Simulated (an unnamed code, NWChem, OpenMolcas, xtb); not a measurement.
## Ligand exchange: GaH(CH3)2 + C2H3N → Ga(CH3)2(NH2) + C2H2

Species: GaH(CH3)2, singlet; C2H3N `C#CN`, singlet; Ga(CH3)2(NH2), singlet; C2H2 (acetylene) `C#C`, singlet. The partners trade H for NH2: Ga–H and C–NH2 bonds give way to Ga–NH2 and C–H.

Shapes, held fixed at every level: PBE0-D4/def2-TZVP. Programs: unnamed code, NWChem 7.3.0, OpenMolcas 26.06, xtb 6.7.1. A level may come from different programs for different species; with the same settings they agree closely. Electronic energies: no zero-point or thermal term.

| level | kind | ΔE (kJ/mol) | less CCSD(T)/def2-TZVPP |
| --- | --- | --- | --- |
| GFN2-xTB | semi-empirical | -41.2 | +77.9 |
| SPW92/def2-TZVPP | LDA | -82.6 | +36.5 |
| r2SCAN-D4/def2-TZVPP | meta-GGA | -100.9 | +18.2 |
| B3LYP/6-31G* (spherical functions) | global hybrid | -86.4 | +32.7 |
| wB97M-V/def2-TZVPP | range-separated hybrid | -105.0 | +14.1 |
| wB97X-V/def2-TZVPP | range-separated hybrid | -102.5 | +16.6 |
| CCSD/def2-SVP | coupled cluster or CI | -104.8 | +14.3 |
| CCSD/def2-TZVPP | coupled cluster or CI | -117.5 | +1.6 |
| CCSD(T)/def2-TZVPP | coupled cluster or CI | -119.1 | 0.0 |

The highest level, CCSD(T)/def2-TZVPP, gives ΔE = -119.1 kJ/mol; the levels span -119.1 to -41.2. GFN2-xTB strays far from the other rows. The column of differences is taken from that level and isn't an error. No measured value is set beside it here. Relativity is left out for Ga. Outer-core shells of Ga are correlated in most correlated rows, in sets that cover them unevenly.

Run times: CCSD(T)/def2-TZVPP single point in the unnamed code (4 runs, 4 to 12 atoms), 1.1 s to 3.8 min each on 2 to 4 threads. Some hosts were shared, so the times are rough. The unnamed code was a development build.
